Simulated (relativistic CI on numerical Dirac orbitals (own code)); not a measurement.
Electric-dipole lines of At²³⁺

Method of calculation: Dirac-Coulomb-Breit CI, KLI orbitals optimised for each configuration, QED by a radiative potential, unscaled Slater integrals (own radial code, finite nucleus).

Configuration list (outside the closed core [Kr] 4d10): 4f¹⁴5s², 4f¹⁴5s5p, 4f¹⁴5s5d, 4f¹³5s²5p, 4f¹⁴5s5f, 4f¹⁴5p5d, 4f¹⁴5s5g, 4f¹³5s²5d, 4f¹⁴5p², 4f¹³5p³, 4f¹³5p²5d, 4f¹⁴5d², 4f¹³5p5d², 4f¹³5d³, 4f¹⁴5f², 4f¹³5p5f², 4f¹³5d5f². Double excitations out of closed p, d and f shells are left out; levels of such configurations are missing from the list, as are those of other unlisted configurations, and high levels can miss mixing partners.

| λ vac (nm) | Lower | Upper | A (s⁻¹) | gf | Branching (%) |
| --- | --- | --- | --- | --- | --- |
| 9.4698 | 4f¹³5s²5p ³D3 [7] | 4f¹³5s²5d ³G°4 [34] | 1.77e+11 | 2.14e+00 | 37.7 |
| 9.5051 | 4f¹³5s²5p ³G4 [8] | 4f¹³5s²5d ³G°4 [34] | 2.52e+11 | 3.07e+00 | 53.6 |
| 9.5148 | 4f¹³5s²5p ³D3 [7] | 4f¹³5s²5d ³D°3 [33] | 3.33e+11 | 3.16e+00 | 70.8 |
| 9.6222 | 4f¹³5s²5p ³G3 [9] | 4f¹³5s²5d ³H°4 [36] | 4.22e+11 | 5.27e+00 | 92.0 |
| 9.6392 | 4f¹³5s²5p ³G4 [8] | 4f¹³5s²5d ³H°5 [32] | 4.32e+11 | 6.62e+00 | 93.7 |
| 9.7054 | 4f¹³5s²5p ³D3 [7] | 4f¹³5s²5d ³P°2 [31] | 4.24e+11 | 2.99e+00 | 93.6 |
| 9.7822 | 4f¹⁴5p² ³P0 [6] | 4f¹⁴5p5d ³D°1 [28] | 5.41e+11 | 2.33e+00 | 88.7 |
| 9.8122 | 4f¹⁴5s5p ³P°1 [3] | 4f¹⁴5s5d ³D2 [22] | 4.39e+11 | 3.17e+00 | 98.5 |
| 9.9553 | 4f¹⁴5p² ¹D2 [12] | 4f¹⁴5p5d ³F°3 [57] | 3.85e+11 | 4.01e+00 | 84.8 |
| 11.339 | 4f¹⁴5s5d ³D1 [21] | 4f¹⁴5s5f ³F°2 [66] | 4.35e+11 | 4.19e+00 | 85.6 |
| 11.362 | 4f¹⁴5s5d ³D2 [22] | 4f¹⁴5s5f ³F°3 [67] | 3.76e+11 | 5.09e+00 | 71.7 |
| 11.899 | 4f¹⁴5s5d ³D3 [24] | 4f¹⁴5s5f ³F°4 [69] | 5.35e+11 | 1.02e+01 | 99.9 |
| 12.269 | 4f¹⁴5s5d ¹D2 [26] | 4f¹⁴5s5f ¹F°3 [70] | 6.22e+11 | 9.82e+00 | 82.1 |
| 12.715 | 4f¹⁴5s² ¹S0 [1] | 4f¹⁴5s5p ¹P°1 [5] | 2.57e+11 | 1.87e+00 | 100.0 |
| 12.834 | 4f¹⁴5s5p ¹P°1 [5] | 4f¹⁴5s5d ¹D2 [26] | 4.29e+11 | 5.30e+00 | 84.7 |
| 12.984 | 4f¹⁴5s5p ³P°2 [4] | 4f¹⁴5s5d ³D3 [24] | 2.34e+11 | 4.13e+00 | 100.0 |
| 13.001 | 4f¹³5s²5p ³G5 [13] | 4f¹³5s²5d ³H°6 [37] | 2.40e+11 | 7.91e+00 | 100.0 |
| 13.005 | 4f¹³5s²5p ³G4 [18] | 4f¹³5s²5d ³H°5 [47] | 2.39e+11 | 6.66e+00 | 99.3 |
| 13.026 | 4f¹³5s²5p ³F4 [16] | 4f¹³5s²5d ³G°5 [43] | 1.66e+11 | 4.64e+00 | 67.6 |
| 13.076 | 4f¹⁴5s5p ³P°2 [4] | 4f¹⁴5p² ³P2 [23] | 1.78e+11 | 2.28e+00 | 98.9 |

Terms are leading LS components. Brackets give the number of a level in order of energy, since labels repeat. The list gives strong lines, with weight on those to low levels, without lines whose two gauges differ by over a factor of 2.5, among the lowest 200 of 3180 levels, so that lines to higher ones, which can be the strongest, are missing. Levels whose partners in the same complex of configurations lie outside the list can be far off, and so can their lines. Rates are taken at the computed energies, electric ones in the length gauge.

At this charge energies of transitions that change n are usually good to better than 1 %, and those within a shell (Δn = 0) to a few per cent.

LS names give the leading component of a level, which can be under half, so a name can repeat, a term be missing and a line seem to break the LS rules.

Timing: the calculation behind this took 2.8 s of wall time on one thread of Intel Xeon Platinum 8488C (Sapphire Rapids). The host was shared, so the time is rough.
